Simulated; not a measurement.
The numbers below are computed, except where a source is named.
All-electron atom: Pa in [Rn] 5f2 6d1 7s2.

Level of theory: scalar-relativistic Kohn-Sham, PBE, spin-polarised, spherical densities, finite nucleus; open shells are filled with parallel spins first (spin-orbit coupling, left out, can overturn this in heavy ions); Fermi nuclear charge, rms radius 5.6995 fm; hard spherical wall at 4 bohr (a radial shooting solver on a logarithmic mesh with Libxc functionals).

Energy parts (Ry):
part                        energy
total                  -54378.5736
kinetic                 63602.2311
electron-nucleus      -137423.8630
Hartree                 20369.4132
exchange-correlation     -926.3550

Orbitals (lengths in bohr, moments of r in powers of bohr; r(max) is where P^2 peaks):
orbital,occ.,eigenvalue (Ry),r(max)
1s down,1,-8296.219,0.008291
1s up,1,-8296.219,0.008291
2s up,1,-1544.138,0.04913
2s down,1,-1544.136,0.04913
2p up,3,-1288.359,0.04184
2p down,3,-1288.357,0.04184
3s up,1,-387.7020,0.1390
3s down,1,-387.6907,0.1390
3p up,3,-316.4495,0.1414
3p down,3,-316.4377,0.1414
3d up,5,-253.3602,0.1156
3d down,5,-253.3505,0.1156
4s up,1,-97.36799,0.3097
4s down,1,-97.35945,0.3097
4p up,3,-74.06789,0.3304
4p down,3,-74.06070,0.3304
4d up,5,-50.18852,0.3337
4d down,5,-50.18063,0.3337
4f up,7,-24.74816,0.2908
4f down,7,-24.73623,0.2908
5s up,1,-20.76411,0.6468
5s down,1,-20.72254,0.6464
5p up,3,-13.62976,0.7185
5p down,3,-13.57451,0.7180
5d up,5,-6.02361,0.8165
5d down,5,-5.95162,0.8154
6s up,1,-2.64019,1.393
6s down,1,-2.53843,1.392
6p up,3,-0.98614,1.677
6p down,3,-0.88523,1.676
5f up,2,0.56642,1.130
5f down,0,0.66249,1.125
6d up,1,0.66424,2.271
6d down,0,0.75522,2.281
7s up,1,1.00294,2.776
7s down,1,1.07999,2.782
7p up,0,1.98473,2.970
7p down,0,2.05776,2.976
6f up,0,2.53664,2.872
6f down,0,2.61012,2.878
7d up,0,3.64234,3.168
7d down,0,3.71632,3.172

The highest occupied level is 7s down at 14.694 eV. The configuration is held as typed, so some empty levels lie below it. Spin moment in Bohr magnetons: 3. Summed over all electrons, <r^2> = 72.73 bohr^2, which gives a Langevin (diamagnetic) susceptibility term of -57.6 x 10^-6 cm^3/mol. The spin density at the nucleus is -13.13 e/bohr^3 (1s 0.00, 2s -0.84, 3s -3.17, 4s 3.57, 5s -15.51, 6s -1.94, 7s 4.76). The pressure on the wall is 251 GPa. The density falls to 0.001 e/bohr^3 at r = 3.77 bohr.

Cost: the calculation behind this took 0.3 s on one thread (processor not recorded).
